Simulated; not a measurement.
The francium ion Fr11+, 76 electrons, occupied as [Xe] 4f14 5d8 (the NIST ground configuration).

Calculated with a radial shooting solver on a logarithmic mesh with Libxc functionals: non-relativistic Kohn-Sham, LB94 model potential, spin-polarised, spherical densities, point nucleus; open shells are filled with parallel spins first (spin-orbit coupling, left out, can overturn this in heavy ions); relativity is left out, which matters for an element this heavy.

Energy parts (eV):
kinetic: 611791.87
electron-nucleus: -1439484.49
Hartree: 227565.20
(The LB94 potential has no energy functional, so no total or exchange-correlation energy is given.)

Orbitals (lengths in bohr, moments of r in powers of bohr; <r^-3> diverges for s and p1/2; r(max) is where P^2 peaks; r(90%) holds 90 % of the orbital's charge):
[
 {"orbital": "1s down", "occ.": "1", "eigenvalue (eV)": "-89797.02", "r(90%)": "0.0309", "<r^-3>": "-", "r(max)": "0.01154"},
 {"orbital": "1s up", "occ.": "1", "eigenvalue (eV)": "-89797.00", "r(90%)": "0.0309", "<r^-3>": "-", "r(max)": "0.01154"},
 {"orbital": "2s up", "occ.": "1", "eigenvalue (eV)": "-15524.97", "r(90%)": "0.112", "<r^-3>": "-", "r(max)": "0.06252"},
 {"orbital": "2s down", "occ.": "1", "eigenvalue (eV)": "-15524.79", "r(90%)": "0.112", "<r^-3>": "-", "r(max)": "0.06252"},
 {"orbital": "2p up", "occ.": "3", "eigenvalue (eV)": "-15001.47", "r(90%)": "0.0991", "<r^-3>": "23720", "r(max)": "0.04841"},
 {"orbital": "2p down", "occ.": "3", "eigenvalue (eV)": "-15001.38", "r(90%)": "0.0991", "<r^-3>": "23720", "r(max)": "0.04841"},
 {"orbital": "3s up", "occ.": "1", "eigenvalue (eV)": "-3954.168", "r(90%)": "0.265", "<r^-3>": "-", "r(max)": "0.1696"},
 {"orbital": "3s down", "occ.": "1", "eigenvalue (eV)": "-3954.104", "r(90%)": "0.265", "<r^-3>": "-", "r(max)": "0.1697"},
 {"orbital": "3p up", "occ.": "3", "eigenvalue (eV)": "-3699.416", "r(90%)": "0.257", "<r^-3>": "5296", "r(max)": "0.1591"},
 {"orbital": "3p down", "occ.": "3", "eigenvalue (eV)": "-3699.307", "r(90%)": "0.257", "<r^-3>": "5296", "r(max)": "0.1591"},
 {"orbital": "3d up", "occ.": "5", "eigenvalue (eV)": "-3221.999", "r(90%)": "0.232", "<r^-3>": "957.8", "r(max)": "0.1243"},
 {"orbital": "3d down", "occ.": "5", "eigenvalue (eV)": "-3221.765", "r(90%)": "0.232", "<r^-3>": "957.8", "r(max)": "0.1243"},
 {"orbital": "4s up", "occ.": "1", "eigenvalue (eV)": "-1078.508", "r(90%)": "0.561", "<r^-3>": "-", "r(max)": "0.3736"},
 {"orbital": "4s down", "occ.": "1", "eigenvalue (eV)": "-1078.313", "r(90%)": "0.561", "<r^-3>": "-", "r(max)": "0.3737"},
 {"orbital": "4p up", "occ.": "3", "eigenvalue (eV)": "-963.3531", "r(90%)": "0.568", "<r^-3>": "1313", "r(max)": "0.3710"},
 {"orbital": "4p down", "occ.": "3", "eigenvalue (eV)": "-963.1616", "r(90%)": "0.568", "<r^-3>": "1311", "r(max)": "0.3711"},
 {"orbital": "4d up", "occ.": "5", "eigenvalue (eV)": "-749.2698", "r(90%)": "0.581", "<r^-3>": "216.2", "r(max)": "0.3598"},
 {"orbital": "4d down", "occ.": "5", "eigenvalue (eV)": "-749.0933", "r(90%)": "0.581", "<r^-3>": "216.0", "r(max)": "0.3599"},
 {"orbital": "4f up", "occ.": "7", "eigenvalue (eV)": "-455.4540", "r(90%)": "0.601", "<r^-3>": "53.43", "r(max)": "0.3092"},
 {"orbital": "4f down", "occ.": "7", "eigenvalue (eV)": "-455.3360", "r(90%)": "0.601", "<r^-3>": "53.40", "r(max)": "0.3092"},
 {"orbital": "5s up", "occ.": "1", "eigenvalue (eV)": "-346.7081", "r(90%)": "1.16", "<r^-3>": "-", "r(max)": "0.7806"},
 {"orbital": "5s down", "occ.": "1", "eigenvalue (eV)": "-346.1438", "r(90%)": "1.16", "<r^-3>": "-", "r(max)": "0.7794"},
 {"orbital": "5p up", "occ.": "3", "eigenvalue (eV)": "-303.9391", "r(90%)": "1.23", "<r^-3>": "301.3", "r(max)": "0.8098"},
 {"orbital": "5p down", "occ.": "3", "eigenvalue (eV)": "-303.2654", "r(90%)": "1.23", "<r^-3>": "303.8", "r(max)": "0.8084"},
 {"orbital": "5d up", "occ.": "5", "eigenvalue (eV)": "-230.0701", "r(90%)": "1.39", "<r^-3>": "40.93", "r(max)": "0.8852"},
 {"orbital": "5d down", "occ.": "3", "eigenvalue (eV)": "-229.2066", "r(90%)": "1.39", "<r^-3>": "41.32", "r(max)": "0.8833"}
]

The highest occupied level is 5d down at -229.21 eV. The density falls to 0.001 e/bohr^3 at r = 2.25 bohr. The spin density at the nucleus is -1.464 e/bohr^3 (1s 0.065, 2s -0.636, 3s 0.341, 4s 1.216, 5s -2.450). The electron density at the nucleus is 4.744e+05 e/bohr^3.

Time and hardware: the run behind this took 0.34 s of wall time on one thread (processor not recorded).
